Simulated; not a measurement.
Mc, 115 electrons, occupied as [Rn] 5f14 6d10 7s2 7p2 7d1 (a chosen configuration; the ground configuration is not known). Method: scalar-relativistic Kohn-Sham, BLYP, spin-unpolarised, spherical densities, finite nucleus; Fermi nuclear charge, rms radius 6.1 fm (estimated from 0.836 A^(1/3) + 0.57 fm); computed with a radial shooting solver on a logarithmic mesh with Libxc functionals.

Unscreened Slater integrals over Kohn-Sham orbitals (eV).

integral,value
"F0(7d,7d)",2.8633
"F2(7d,7d)",1.4051
"F4(7d,7d)",0.89276
"F0(7d,7p)",3.7796
"F2(7d,7p)",1.0690
"G1(7d,7p)",0.77131
"G3(7d,7p)",0.47600
"F0(7d,7s)",3.8598
"G2(7d,7s)",0.11261
"F0(7d,6d)",3.8935
"F2(7d,6d)",0.37997
"F4(7d,6d)",0.11597
"G0(7d,6d)",0.050101
"G2(7d,6d)",0.063488
"G4(7d,6d)",0.052233
"F0(7p,7p)",8.0060
"F2(7p,7p)",4.3324
"F0(7p,7s)",9.3131
"G1(7p,7s)",4.4423
"F0(7p,6d)",9.8400
"F2(7p,6d)",3.3061
"G1(7p,6d)",1.4211
"G3(7p,6d)",1.1462
"F0(7s,7s)",12.054
"F0(7s,6d)",13.615
"G2(7s,6d)",4.5788
"F0(6d,6d)",16.757
"F2(6d,6d)",8.9819
"F4(6d,6d)",6.0680

Derived for the open shells (J is the average intra-shell exchange parameter used in DFT+U). 7p: J = F2/5 = 0.8665 eV. 7d: Racah B = F2/49 - 5 F4/441 = 0.01855 eV, C = 35 F4/441 = 0.07085 eV, C/B = 3.82, F4/F2 = 0.635, J = (F2 + F4)/14 = 0.1641 eV.

The calculation behind this took 0.23 s (wall time) on one thread (processor not recorded).
